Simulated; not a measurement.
One change: `C[Se][Ga]([F])[F]` becomes `C[Se][In]([F])[F]`.

PBE0-D4/def2-TZVP geometries, multiplicity 1. Each molecule was computed in one conformer, which needn't be the lowest.

Elements past krypton have def2 core potentials. Scalar relativity is left out up to krypton.

```json
{"property": "HOMO–LUMO gap (ωB97M-V/def2-TZVPP) / eV", "`C[Se][Ga]([F])[F]`": "10.03"}
{"property": "HOMO energy (PBE/def2-TZVPP) / eV", "`C[Se][Ga]([F])[F]`": "-6.40"}
{"property": "HOMO energy (ωB97M-V/def2-TZVPP) / eV", "`C[Se][Ga]([F])[F]`": "-9.70"}
{"property": "LUMO energy (B3LYP/def2-TZVPP) / eV", "`C[Se][Ga]([F])[F]`": "-1.88"}
{"property": "HOMO energy (PBE0/def2-TZVPP) / eV", "`C[Se][Ga]([F])[F]`": "-7.56"}
{"property": "LUMO energy (PBE/def2-TZVPP) / eV", "`C[Se][Ga]([F])[F]`": "-2.44"}
```

(1) Give the same properties after the change, and the shifts. (An estimate is asked.)

## Answers

(1) The program gave:
```json
{"property": "HOMO–LUMO gap (ωB97M-V/def2-TZVPP) / eV", "`C[Se][In]([F])[F]`": "9.13", "shift": "-0.90"}
{"property": "HOMO energy (PBE/def2-TZVPP) / eV", "`C[Se][In]([F])[F]`": "-6.41", "shift": "-0.01"}
{"property": "HOMO energy (ωB97M-V/def2-TZVPP) / eV", "`C[Se][In]([F])[F]`": "-9.70", "shift": "0.00"}
{"property": "LUMO energy (B3LYP/def2-TZVPP) / eV", "`C[Se][In]([F])[F]`": "-2.78", "shift": "-0.90"}
{"property": "HOMO energy (PBE0/def2-TZVPP) / eV", "`C[Se][In]([F])[F]`": "-7.56", "shift": "0.00"}
{"property": "LUMO energy (PBE/def2-TZVPP) / eV", "`C[Se][In]([F])[F]`": "-3.30", "shift": "-0.86"}
```

B3LYP here is the variant with VWN-RPA as its local correlation; programs differ in this.

Spin–orbit coupling is left out; it splits and shifts lone-pair levels of the heavy atoms by tenths of an eV.

Positive LUMOs are unbound, so they and the gaps depend on the basis.

Wall-clock times of runs on species here (8 atoms): PBE0-D4/def2-TZVPP single point (2 runs), 3.1 to 4.6 s each; B97M-V/def2-TZVPP single point (2 runs), 9.5 to 13 s each; wB97M-V/def2-TZVPP single point (2 runs), 12 to 16 s each; PBE0-D4/def2-TZVP relaxation (2 runs), 43 to 72 s each; PBE0-D4/def2-TZVP vibrational analysis (2 runs), 2.2 to 3 min each. They ran on 4 threads of Arm Neoverse V1 or Arm Neoverse V2. The hosts were shared, so the times are rough. The program was a development build.
